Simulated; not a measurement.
All-electron atom: the tantalum ion Ta+ in [Xe] 4f14 6s2 5d(up 1, down 1) (spins set by hand, not the high-spin state).

All-electron calculation, scalar-relativistic Kohn-Sham, PBEsol, spin-polarised, spherical densities, finite nucleus; Fermi nuclear charge, rms radius 5.3507 fm. Program: a radial shooting solver on a logarithmic mesh with Libxc functionals.

Energy parts (hartree):
part                       energy
total                 -15597.3532
kinetic                17130.0120
electron-nucleus      -38495.1925
Hartree                 6077.9332
exchange-correlation    -310.1058

Orbitals (lengths in bohr, moments of r in powers of bohr):
\begin{tabular}{lrrr}
orbital & occ. & eigenvalue (hartree) & <r^4> \\ \hline
1s & 2 & -2474.378 & 6.213e-07 \\
2s & 2 & -425.4635 & 0.00009395 \\
2p & 6 & -373.0342 & 0.00007330 \\
3s & 2 & -97.73651 & 0.003469 \\
3p & 6 & -82.13571 & 0.003717 \\
3d & 10 & -63.89633 & 0.002877 \\
4s & 2 & -20.20097 & 0.08216 \\
4p & 6 & -15.08103 & 0.1095 \\
4d & 10 & -8.52095 & 0.1635 \\
4f & 14 & -1.26986 & 0.6716 \\
5s & 2 & -3.04192 & 2.710 \\
5p & 6 & -1.80169 & 5.445 \\
5d & 2 & -0.44698 & 43.64 \\
6s & 2 & -0.46230 & 149.7 \\
\end{tabular}

The highest occupied level is 5d at -12.163 eV. Summed over all electrons, <r^2> = 56.94 bohr^2, which gives a Langevin (diamagnetic) susceptibility term of -45.1 x 10^-6 cm^3/mol.

Cost: the run behind this took 0.24 s of wall time on one thread (processor not recorded).
